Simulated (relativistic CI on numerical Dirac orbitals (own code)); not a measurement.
# Cm LXIII: computed level list

These numbers are calculated, not measured: Dirac-Coulomb-Breit CI, KLI orbitals optimised for each configuration, a model potential for QED, unscaled Slater integrals (own radial code, finite nucleus).

Configurations in the expansion (outside the closed core [Ar] 3d10): 4s²4p⁴, 4s²4p³4d, 4s4p⁵, 4p⁶, 4s²4p³4f, 4s4p⁴4d, 4s4p⁴4f, 4s²4p²4d4f, 4s4p³4d², 4p⁵4d, 4p⁵4f, 4s4p³4f², 4p⁴4d4f, 4s²4p³5s, 4s²4p²4f5s, 4s²4p³5p, 4s4p³4d5s, 4p⁵5s, 4s²4p³5d, 4s4p⁴5s, 4s²4p³5f, 4s4p⁴5p, 4s²4p³5g, 4p⁴4f5s, 4s4p⁴5d, 4s4p⁴5f, 4s²4p³6s, 4s²4p²4d², 4s²4p4d³, 4s²4p4d²4f, 4s4p²4d³, 4s4p²4d²4f, 4s²4p4d²5s, 4s²4p²4f², 4s²4p4d4f², 4s²4p4f³, 4s4p²4d4f², 4s4p²4f³, 4s²4p4f²5s, 4s²4p²5s², 4s²4p4d5s², 4s²4p4f5s², 4s4p²4d5s², 4s4p²4f5s². Double excitations out of closed p, d and f shells are left out; levels of such configurations are missing from the list, as are those of other unlisted configurations, and high levels can miss mixing partners. These lack a partner that the ground configuration has and come out too high: 4s²4p³5p, 4s²4p³5d, 4s4p⁴5s, 4s²4p³5f, 4s4p⁴5p.

The lowest level is 4s²4p⁴ ³P2, with 67 % of that term; Hund's rules for 4s²4p⁴ give ³P with J = 2, in agreement.

| No. | Configuration | Term | J | E (10³ cm⁻¹) | % | Next component (%) |
| --- | --- | --- | --- | --- | --- | --- |
| 1 | 4s²4p⁴ | ³P | 2 | 0.0 | 67 | 32 ¹D |
| 2 | 4s²4p⁴ | ¹S | 0 | 106.2 | 65 | 35 ³P |
| 3 | 4p³(2P°)4d | ³D° | 2 | 1889.2 | 32 | 29 ³F° |
| 4 | 4p³(2P°)4d | ³P° | 0 | 1925.4 | 64 | 25 ⁵D° |
| 5 | 4p³(2P°)4d | ³D° | 1 | 1935.9 | 34 | 28 ³P° |
| 6 | 4p³(2P°)4d | ³F° | 3 | 1938.8 | 28 | 22 ³G° |
| 7 | 4p³(2P°)4d | ³F° | 4 | 2534.5 | 51 | 24 ⁵D° |
| 8 | 4p³(2D°)4d | ³D° | 2 | 2588.9 | 34 | 29 ³P° |
| 9 | 4p³(2P°)4d | ³D° | 3 | 2711.0 | 45 | 20 ¹F° |
| 10 | 4p³(4S°)4d | ³D° | 1 | 2758.2 | 33 | 29 ³P° |
| 11 | 4s²4p⁴ | ³P | 1 | 3102.3 | 99 |  |
| 12 | 4s²4p⁴ | ¹D | 2 | 3152.1 | 67 | 32 ³P |
| 13 | 4p²(1S)4d²(3F) | ³F | 2 | 3836.3 | 40 | 22 ⁵G |
| 14 | 4p²(3P)4d²(1S) | ³P | 0 | 3952.6 | 59 | 26 ⁵D |
| 15 | 4s4p⁵ | ³P° | 2 | 4447.6 | 93 | 3 4s²4p³4d ³P° |
| 16 | 4p²(1S)4d²(3F) | ³F | 3 | 4520.8 | 31 | 19 ⁵G |
| 17 | 4p²(1S)4d²(1G) | ¹G | 4 | 4548.2 | 21 | 18 ³F |
| 18 | 4p²(1S)4d²(3P) | ³P | 2 | 4571.2 | 21 | 18 ³F |
| 19 | 4s4p⁵ | ¹P° | 1 | 4598.2 | 53 | 32 ³P° |
| 20 | 4p²(1S)4d²(3P) | ³P | 1 | 4603.9 | 37 | 32 ⁵D |
| 21 | 4p³(2P°)4f | ³F | 3 | 4738.7 | 30 | 30 ³G |
| 22 | 4p³(2P°)4f | ³F | 2 | 4778.2 | 38 | 22 ³D |
| 23 | 4p³(2P°)4f | ³D | 1 | 4799.3 | 58 | 24 ⁵F |
| 24 | 4p³(2P°)4f | ³G | 4 | 4836.1 | 26 | 19 ³F |
| 25 | 4p³(2D°)4d | ³F° | 2 | 4935.6 | 44 | 29 ⁵D° |
| 26 | 4p³(2D°)4d | ³D° | 1 | 4938.3 | 43 | 43 ⁵D° |
| 27 | 4p³(4S°)4d | ⁵D° | 0 | 4946.3 | 54 | 23 ¹S° |
| 28 | 4p³(2P°)4f | ³G | 5 | 4964.8 | 51 | 24 ⁵F |
| 29 | 4p³(4S°)4f | ³F | 3 | 4966.0 | 33 | 32 ³D |
| 30 | 4p³(2P°)4f | ³F | 4 | 4973.9 | 38 | 22 ¹G |
| 31 | 4p³(2D°)4d | ³G° | 3 | 4982.5 | 35 | 28 ³F° |
| 32 | 4p³(2D°)4d | ³G° | 4 | 5024.6 | 50 | 38 ¹G° |
| 33 | 4p³(2P°)4f | ¹D | 2 | 5052.5 | 26 | 26 ³D |
| 34 | 4p³(2P°)4d | ³F° | 2 | 5095.0 | 68 | 21 ¹D° |
| 35 | 4p³(2D°)4d | ³D° | 3 | 5198.7 | 37 | 25 ¹F° |
| 36 | 4p³(2D°)4d | ³D° | 2 | 5220.0 | 32 | 30 ³P° |
| 37 | 4p³(2D°)4d | ³P° | 1 | 5241.8 | 37 | 36 ³S° |
| 38 | 4p²(1S)4d²(3F) | ³F | 4 | 5319.8 | 26 | 15 ³G |
| 39 | 4p³(2P°)4d | ³D° | 1 | 5321.1 | 46 | 34 ¹P° |
| 40 | 4p²(1S)4d²(3P) | ³P | 2 | 5334.4 | 20 | 19 ³F |
| 41 | 4p²(3P)4d²(1S) | ³P | 0 | 5428.9 | 61 | 22 ¹S |
| 42 | 4p³(2D°)4d | ³D° | 3 | 5563.5 | 53 | 26 ⁵D° |
| 43 | 4p³(4S°)4d | ⁵D° | 4 | 5564.9 | 53 | 21 ³G° |
| 44 | 4p³(2D°)4d | ³F° | 4 | 5633.3 | 70 | 27 ¹G° |
| 45 | 4p³(2D°)4d | ³G° | 5 | 5651.4 | 99 |  |
| 46 | 4p³(4S°)4d | ³D° | 1 | 5664.1 | 46 | 27 ¹P° |
| 47 | 4p³(2D°)4d | ¹S° | 0 | 5671.8 | 54 | 44 ³P° |
| 48 | 4p³(2P°)4d | ³P° | 2 | 5746.6 | 42 | 42 ³D° |
| 49 | 4p³(2P°)4d | ¹F° | 3 | 5785.1 | 36 | 33 ³F° |
| 50 | 4p³(4S°)4d | ³D° | 2 | 5838.3 | 46 | 22 ¹D° |
| 51 | 4p³(2D°)4d | ³S° | 1 | 5846.5 | 39 | 29 ¹P° |
| 52 | 4p³(2D°)4d | ¹F° | 3 | 5896.5 | 46 | 27 ³D° |
| 53 | 4p³(2D°)4d | ³P° | 2 | 5905.0 | 46 | 34 ¹D° |
| 54 | 4s4p⁴(3P)<4P>4d | ⁵D | 2 | 6250.3 | 34 | 24 ³D |
| 55 | 4s4p⁴(3P)<4P>4d | ⁵P | 1 | 6272.7 | 38 | 21 ⁵D |
| 56 | 4s²4p⁴ | ³P | 0 | 6294.5 | 64 | 34 ¹S |
| 57 | 4s4p⁴(3P)<4P>4d | ⁵D | 3 | 6303.7 | 33 | 19 ³F |
| 58 | 4s4p⁴(3P)<4P>4d | ³F | 4 | 6350.7 | 37 | 27 ⁵F |
| 59 | 4s4p⁴(1S)<2S>4d | ³D | 1 | 6440.4 | 61 | 11 ⁵P |
| 60 | 4s4p⁴(3P)<2P>4d | ³P | 0 | 6507.5 | 67 | 15 ⁵D |
| 61 | 4s4p⁴(1S)<2S>4d | ³D | 2 | 6521.3 | 44 | 22 ¹D |
| 62 | 4s4p⁴(1D)<2D>4d | ³G | 3 | 6545.6 | 29 | 28 ³F |
| 63 | 4s4p⁴(1S)<2S>4d | ³D | 1 | 6548.7 | 39 | 20 ³P |
| 64 | 4s4p⁴(1D)<2D>4d | ³F | 2 | 6554.3 | 28 | 27 ³D |
| 65 | 4p²(1S)4d<2D>4f | ³H° | 4 | 6588.2 | 41 | 24 ⁵I° |
| 66 | 4p²(1S)4d<2D>4f | ³F° | 2 | 6624.9 | 38 | 18 ⁵G° |
| 67 | 4p²(1S)4d<2D>4f | ³G° | 3 | 6710.8 | 39 | 21 ⁵H° |
| 68 | 4p²(1S)4d<2D>4f | ³D° | 1 | 6782.0 | 36 | 18 ³P° |
| 69 | 4p²(1S)4d<2D>4f | ³G° | 4 | 6849.9 | 22 | 19 ³F° |
| 70 | 4s4p⁴(3P)<4P>4d | ⁵F | 5 | 6877.7 | 67 | 30 ³G |

Energies count from the lowest computed level; ° marks odd parity. Percentages are summed over parent terms; the parents shown are those of the largest component, closed shells are left out there, and <> holds an intermediate term.

The mean weight of the leading LS term, summed over parents, in these 70 levels is 45 %, and that of the leading jj configuration (from the same eigenvectors) 95 %, so jj coupling describes them better and the LS labels are nominal.

At this charge energies of transitions that change n are usually good to better than 1 %, and those within a shell (Δn = 0) to a few per cent.

LS names give the leading component of a level, which can be under half, so a name can repeat, a term be missing and a line seem to break the LS rules.

Cost: the run behind this needed 27 s on one thread of Arm Neoverse V1. The host was shared, so the time is rough.
